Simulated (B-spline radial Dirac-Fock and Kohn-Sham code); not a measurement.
**Electron momentum distribution of At⁷⁴⁺: Compton profiles**

System: At⁷⁴⁺ in the configuration [Ne] 3s1.

The computed values come from a radial finite-basis atomic code: the impulse approximation on Dirac-Fock densities. pz is in atomic units of momentum; subshell profiles are per electron, for a selection of subshells; open shells are spread over both j values by their weights.

```csv
pz,J total,J 2s1/2,J 2p3/2,J 3s1/2
0,0.2263,0.0293,0.0163,0.0574
0.89,0.2254,0.0292,0.0163,0.0567
1.3,0.2243,0.0291,0.0163,0.0558
1.9,0.2221,0.0289,0.0163,0.0540
2.7,0.2181,0.0285,0.0163,0.0508
3.8,0.2109,0.0278,0.0163,0.0451
5.5,0.1972,0.0263,0.0162,0.0348
8,0.1760,0.0233,0.0161,0.0204
12,0.1483,0.0177,0.0154,0.00784
17,0.1226,0.0110,0.0137,0.00544
24,0.08824,0.00457,0.0102,0.00431
34,0.04949,0.00123,0.00544,0.00118
50,0.02101,0.000739,0.00161,0.000196
71,0.008749,0.000591,0.000330,0.000169
100,0.003345,0.000281,5.02e-05,8.40e-05
```

J(0) = 0.2263. The 2p3/2 subshell gives the largest part, 29 %.

Mean momentum ⟨p⟩ by subshell (a.u.): 1s1/2 96.4, 2s1/2 35.0, 2p1/2 45.5, 2p3/2 38.4, 3s1/2 19.6.
